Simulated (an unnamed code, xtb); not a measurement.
One start relaxed at several levels (xtb for GFN2-xTB, else the unnamed code in def2-TZVPD; correlated levels with the program's default frozen cores; the unnamed code runs restricted): borohydride (intended: SMILES [BH4-]), every atom displaced at random, sigma 0.10 A.

```xyz
5

B     -0.0706    -0.2269    -0.0951
H      0.6821    -0.8684     0.0122
H      0.7108     1.0067     0.9831
H     -1.1442    -0.1838     0.3580
H     -0.1781     0.2725    -1.2583
```
Charge -1, spin multiplicity 1.

Bonds are judged by distance (1.2 times the sum of covalent radii, 1.32 for bridging hydrogen, 1.5 where pieces are held stiffly; atoms across a flat four-ring of two O, N, S or halogen bridges, and doubly bridged s-block atoms, are not joined).

| level | first stationary point | lowering from it (kcal/mol) | final structure | point group | B–H bonds (Å) | lowest mode (cm⁻¹) | rough cost (core-s, shared machine) |
|---|---|---|---|---|---|---|---|
| GFN2-xTB | minimum | 0.0 | same bonds | Td | 1.229 | 1169 | - |
| HF | minimum | 0.0 | same bonds | Td | 1.243 | 1177 | 4 |
| r2SCAN0 | minimum | 0.0 | same bonds | Td | 1.235 | 1082 | 10 |
| MP2 | minimum | 0.0 | same bonds | Td | 1.236 | 1096 | 8 |
| CCSD(T) | minimum | 0.0 | same bonds | Td | 1.241 | 1084 | 100 |
